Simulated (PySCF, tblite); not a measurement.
Isomers of C7H9PSi, one GFN2-xTB conformer each. Single-point energies are computed at PBE0/pcSseg-1 (PySCF, gas phase, no added dispersion term), electronic only.

```
                  SMILES  GFN2-xTB relative energy (kJ/mol)
[H]/P=C(/[SiH3])c1ccccc1                                0.0
     C#Cp1c(C)ccc1[SiH3]                              172.5
```

Conformers: `[H]/[P:3]=[C:2](/[SiH3:1])[c:4]1[cH:5][cH:6][cH:7][cH:8][cH:9]1` with Si1–C2–C4–C5 38°.

Question: What does PBE0/pcSseg-1 give for the same structures?

Answer: 
| SMILES | PBE0/pcSseg-1 E (Eh) | PBE0/pcSseg-1 (kJ/mol) | GFN2-xTB (kJ/mol) | point group |
| --- | --- | --- | --- | --- |
| [H]/P=C(/[SiH3])c1ccccc1 | -902.32839 | 0.0 | 0.0 | C1 |
| C#Cp1c(C)ccc1[SiH3] | -902.25978 | 180.1 | 172.5 | C1 |

Both levels put the same isomer lowest. 

Question: Which frontier levels, dipoles and rotational constants go with these structures?

Answer: 
| SMILES | HOMO (eV, PBE0/pcSseg-1) | LUMO (eV) | dipole (D) | A, B, C (MHz) |
| --- | --- | --- | --- | --- |
| [H]/P=C(/[SiH3])c1ccccc1 | -6.80 | -2.29 | 1.69 | 2060, 796.3, 612.5 |
| C#Cp1c(C)ccc1[SiH3] | -6.67 | -1.47 | 1.64 | 1730, 966.1, 713.4 |

Question: What happens when harmonic zero-point energies from GFN2-xTB frequencies are added?

Answer: 
| SMILES | ZPE (kJ/mol) | electronic (kJ/mol) | with ZPE (kJ/mol) |
| --- | --- | --- | --- |
| [H]/P=C(/[SiH3])c1ccccc1 | 331.7 | 0.0 | 0.0 |
| C#Cp1c(C)ccc1[SiH3] | 326.3 | 180.1 | 174.7 |

The zero-point energies span 5.4 kJ/mol. The order is unchanged.

Cost: of two of the runs behind this (PBE0/pcSseg-1 NMR shielding; inputs of 18 atoms), the shorter needed 41 s of wall time and the longer 95 s, on one thread (processor not recorded).
